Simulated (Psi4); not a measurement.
Two rigid molecules brought together: C4H12Ge ··· CO (SMILES C[C](C)(C)[GeH3] and [C-]#[O+]). Monomers: optimised at B3LYP-D3(BJ) (def2-SVP and def2-TZVP), held rigid. Orientation: lowest of the rigid-body minima from ten starts at GFN2-xTB. The monomers approach along the line of their centres of mass (distance R); nothing else relaxes.

- B3LYP-D3(BJ)/def2-TZVP, counterpoise-corrected (Psi4)
- PBE/def2-TZVP, counterpoise-corrected (Psi4)
- SAPT0/jun-cc-pVDZ, frozen core (Psi4)

Interaction energies in kcal/mol:

```csv
R / Å,B3LYP-D3(BJ)/def2-TZVP,PBE/def2-TZVP
3.26,20.15,18.95
3.46,11.42,11.44
3.65,6.24,6.88
3.84,2.99,3.97
4.05,0.89,2.00
4.36,-0.51,0.51
4.66,-0.87,-0.07
5.14,-0.71,-0.27
5.87,-0.32,-0.16
6.83,-0.11,-0.04
8.16,-0.04,0.00
```

**Question.** Estimate the SAPT0/jun-cc-pVDZ values at these points.

**Answer.** 3.26: 21.16; 3.46: 12.78; 3.65: 7.60; 3.84: 4.25; 4.05: 1.97; 4.36: 0.28; 4.66: -0.32; 5.14: -0.47; 5.87: -0.28; 6.83: -0.11; 8.16: -0.04 (kcal/mol).
